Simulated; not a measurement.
The numbers below are computed, except where a source is named.
All-electron atom: the radium ion Ra27+ in [Kr] 4d10 4f14 5s1 (the NIST ground configuration).

Code: a radial shooting solver on a logarithmic mesh with Libxc functionals. Model: scalar-relativistic Kohn-Sham, PBEsol, spin-polarised, spherical densities, finite nucleus; open shells are filled with parallel spins first (spin-orbit coupling, left out, can overturn this in heavy ions); Fermi nuclear charge, rms radius 5.7211 fm.

Energy parts (hartree):
| part | energy |
|---|---|
| total | -24643.2946 |
| kinetic | 28495.3769 |
| electron-nucleus | -60315.9453 |
| Hartree | 7579.8588 |
| exchange-correlation | -402.5850 |

Orbitals (lengths in bohr, moments of r in powers of bohr; <r^-3> diverges for s and p1/2):
| orbital | occ. | eigenvalue (hartree) | <r> | <r^-3> | <1/r> |
|---|---|---|---|---|---|
| 1s up | 1 | -3852.568 | 0.01457 | - | 113.4 |
| 1s down | 1 | -3852.553 | 0.01457 | - | 113.4 |
| 2s up | 1 | -730.0528 | 0.06120 | - | 26.72 |
| 2s down | 1 | -730.0440 | 0.06120 | - | 26.72 |
| 2p up | 3 | -619.8488 | 0.05638 | 39430 | 22.83 |
| 2p down | 3 | -619.8404 | 0.05638 | 39430 | 22.83 |
| 3s up | 1 | -200.6323 | 0.1577 | - | 9.894 |
| 3s down | 1 | -200.6237 | 0.1577 | - | 9.894 |
| 3p up | 3 | -169.6305 | 0.1609 | 9426 | 8.787 |
| 3p down | 3 | -169.6218 | 0.1609 | 9425 | 8.787 |
| 3d up | 5 | -140.8701 | 0.1460 | 1090 | 8.197 |
| 3d down | 5 | -140.8616 | 0.1460 | 1090 | 8.197 |
| 4s up | 1 | -68.21522 | 0.3415 | - | 4.329 |
| 4s down | 1 | -68.19872 | 0.3414 | - | 4.330 |
| 4p up | 3 | -57.96401 | 0.3646 | 2468 | 3.861 |
| 4p down | 3 | -57.94383 | 0.3644 | 2470 | 3.863 |
| 4d up | 5 | -47.02384 | 0.3767 | 260.7 | 3.507 |
| 4d down | 5 | -46.99893 | 0.3764 | 261.1 | 3.510 |
| 4f up | 7 | -35.22743 | 0.3708 | 58.39 | 3.189 |
| 4f down | 7 | -35.20011 | 0.3702 | 58.53 | 3.192 |
| 5s up | 1 | -31.89309 | 0.6648 | - | 2.125 |
| 5s down | 0 | -31.77704 | 0.6646 | - | 2.127 |
| 5p up | 0 | -28.18845 | 0.7168 | 766.2 | 1.928 |
| 5p down | 0 | -28.07134 | 0.7169 | 765.9 | 1.928 |
| 6s up | 0 | -18.77680 | 1.101 | - | 1.281 |
| 6s down | 0 | -18.68169 | 1.102 | - | 1.282 |

The highest occupied level is 5s up at -867.86 eV. The spin density at the nucleus is 5771 e/bohr^3 (1s 16, 2s 5, 3s 2, 4s -5, 5s 5753). The density falls to 0.001 e/bohr^3 at r = 1.35 bohr. Spin moment in Bohr magnetons: 1. The electron density at the nucleus is 4.838e+06 e/bohr^3 (large components only). For comparison, the ionisation energy in NIST's Atomic Spectra Database is 900 eV (theoretical). In exact Kohn-Sham theory the highest level is minus the ionisation energy, but local and semilocal functionals leave it too shallow, through self-interaction and a potential that decays too fast; potentials with the right tail come closer.

Timing: the calculation behind this took 0.25 s of wall time on one thread (processor not recorded).
